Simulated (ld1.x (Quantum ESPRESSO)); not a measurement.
## PBE TM semilocal dataset for thorium (Th), scalar-relativistic all-electron reference.

Th (Z = 90), norm-conserving Troullier–Martins (semilocal form), made with ld1.x (Quantum ESPRESSO) 7.5 (PBE, scalar-relativistic). Core [Rn], reference 5f0 6d2 7s1.5 7p0.5. Waves: 7p (bound): rc 4.20 bohr; 6d (bound): rc 3.95 bohr; 5f (bound, empty): rc 1.20 bohr; 7s (bound): rc 3.50 bohr. Local part: the s channel. Core correction: Bessel-smoothed model core, default radius (core density twice the valence density).

- Cutoffs needed: 8 Ry and 10 Ry (the cutoffs (Ry, on a coarse ladder) from which the occupation-weighted sum of valence levels, in a spherical-Bessel basis at the reference potential, stays within 10 and 1 mRy of its value at 400 Ry) The cutoffs count occupied waves only; the empty 5f level needs 100 Ry at the loose tolerance.
- Ghost test: no extra level below or beside the all-electron valence levels (p, d, f, s tested); the semilocal form is local in each channel, so this says nothing of the separable form that plane-wave codes build from it (spherical-Bessel basis up to 400 Ry, 20 bohr box)
- Largest excitation error: -41 meV (all-electron minus pseudo) for 5f0 6d2 7s0 7p0, out of 7 test configurations

Timing: the run behind this took 2.5 s (wall time) on one thread (processor not recorded).
